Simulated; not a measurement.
Harmonic frequencies (cm⁻¹) at PBE0-D4/def2-TZVP from the program: 69, 154, 159, 365, 402, 548, 648, 672, 683, 715, 759, 842, 934, 943, 950, 975, 1015, 1317, 1371, 1439, 1757, 2237, 2238, 2245, 3206, 3305, 3661.

Each molecule was computed in one conformer, which needn't be the lowest.

Q: Which molecule is it?
A. `C[SiH2]/N=C/F`
B. `CN(C)[Si]F`
C. `C=C(F)N[SiH3]`
D. `C[C@@H]1N[Si@@H]1F`

A: C.

Wall-clock times of runs on species here: PBE0-D4/def2-TZVP vibrational analysis (4 runs), 71 s to 2.8 min each. They ran on 4 threads of various AMD EPYC, Arm Neoverse and Intel Xeon processors (where recorded). Some shared hosts; development build.
